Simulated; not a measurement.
Reactions of C₂H₇SSb, SMILES `[CH3][Sb]([CH3])[SH]`.

Calculated with an electronic-structure code (gas phase, PBE0-D4/def2-TZVP geometries, no zero-point term in ΔE). CBS: MP2 limit from def2 TZ/QZ plus the TZ coupled-cluster correction, frozen cores. This one scheme is used for every species. def2 core potentials past Kr. For Br, Ga, Ge, Sb, Se outer-core shells are correlated without core-valence functions, which leaves a few kJ/mol of doubt a bond. Scalar relativity is left out up to krypton. Each species was taken in one conformer, which may not be the lowest.

Problem. Order these by ΔE at CCSD(T)/CBS, lowest first. (An estimate is asked.)
A. `[CH3][Sb]([CH3])[SH]` + `O[SiH2][GeH3]` → `[CH3][SbH][CH3]` + `O[SiH](S)[GeH3]`
B. `[CH3][Sb]([CH3])[SH]` + `[OH][Ga]([OH])[Br]` → `C[O][Ga]([OH])[Br]` + `[CH3][SbH][SH]`
C. `[CH3][Sb]([CH3])[SH]` + NH₃ → `[CH3][Sb]([NH2])[SH]` + CH₄
D. `[CH3][Sb]([CH3])[SH]` + `[F][Al]([F])[SeH]` → `C[Se][Al]([F])[F]` + `[CH3][SbH][SH]`
E. `[CH3][Sb]([CH3])[SH]` + H₂ → `[CH3][SbH][SH]` + CH₄

Solution. E (-7.2 kcal/mol), C (-3.0 kcal/mol), A (-0.3 kcal/mol), D (+11.6 kcal/mol), B (+23.4 kcal/mol).

Largest T1 diagnostic: 0.013, for `[CH3][Sb]([NH2])[SH]`.

Wall times of runs on species here: PBE0-D4/def2-TZVP vibrational analysis (10 runs), 0.15 s to 9.2 min each. They ran on 2 to 4 threads of various AMD EPYC and Arm Neoverse processors (where recorded), plus one NVIDIA H100 GPU for one of the runs. Some shared hosts and GPUs; development build.
